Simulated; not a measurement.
Results at the PBE0-D4/def2-TZVP geometry: HOMO–LUMO gap (ωB97M-V/def2-TZVPP) 11.36 eV; HOMO–LUMO gap (PBE0/def2-TZVPP) 7.19 eV; LUMO energy (PBE0/def2-TZVPP) -1.22 eV.

(1) Which molecule gave them?
A. `[SiH3][Si]1(Cl)C=C1`
B. `[SiH3]C#C[SiH2]Cl`
C. `O[SiH2][SiH2]O`
D. `O[SiH](O)C[SiH](O)Cl`

Answers

(1) B. The others give `O[SiH2][SiH2]O`: 10.83, 7.07, -0.86; `O[SiH](O)C[SiH](O)Cl`: 12.49, 8.78, 0.25; `[SiH3][Si]1(Cl)C=C1`: 10.83, 6.76, -0.78.

Wall-clock times of runs on species here: PBE0-D4/def2-TZVP vibrational analysis (3 runs), 2.8 to 5.9 min each. They ran on 2 to 4 threads (processor not recorded). Development build of the program.
